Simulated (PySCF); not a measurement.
All values below come from TPSSh-D3(BJ)/def2-TZVP // B3LYP-D3(BJ)/def2-TZVP in PySCF 2.14.0. All species are isolated molecules in the gas phase. One relaxed conformer stands for a flexible species; it need not be the lowest. Excitations are Tamm–Dancoff values on a coarser integration grid. The basis has no diffuse functions, so Rydberg states are missing or too high.

Reference species (SMILES): `COB=O` (neutral, multiplicity 1).

| Property | Result |
|---|---|
| HOMO–LUMO gap | 7.83 eV |
| T1 excitation (TDA) | 6.94 eV |

Changed species: `BC(=O)O`.

What does the change do to the HOMO–LUMO gap and T1 excitation (TDA)?

the HOMO–LUMO gap falls by 2.82 eV, to 5.01 eV; the T1 excitation (TDA) decreases by 3.10 eV, to 3.84 eV.
